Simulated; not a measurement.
Charge is removed step by step from the 5f down level of Rf+, starting from [Rn] 5f(up 7, down 7) 6d1 7s2. All-electron calculation, scalar-relativistic Kohn-Sham, r2SCAN, spin-polarised, spherical densities, finite nucleus; open shells are filled with parallel spins first (spin-orbit coupling, left out, can overturn this in heavy ions); meta-GGA in the generalised Kohn-Sham scheme; Fermi nuclear charge, rms radius 5.95 fm (estimated from 0.836 A^(1/3) + 0.57 fm). Program: a radial shooting solver on a logarithmic mesh with Libxc functionals.

removed (e)	E - E(0) (eV)	eigenvalue (eV)	E minus straight line (eV)
0	0.000	-26.349	0.000
0.25	7.068	-30.085	-1.453
0.5	15.086	-33.943	-1.956
0.75	24.082	-37.913	-1.481
1	34.084	-41.986	0.000

Removing the whole electron costs 34.084 eV by Delta-SCF, against 26.349 eV from minus the eigenvalue at the starting occupation. Slater's transition state (half an electron removed) gives 33.943 eV. Integrating minus the eigenvalue over the occupation (Janak's theorem) gives 34.018 eV. In this scalar-relativistic scheme the density is built from large components alone, so the theorem holds only approximately. The mean slope of the eigenvalue, de/dn, is 15.6 eV per electron.

Timing: 5 timed runs behind this took 0.3 to 0.34 s of wall time each (median 0.33 s), on one thread of AMD EPYC 7R43. The hosts were shared with other jobs.
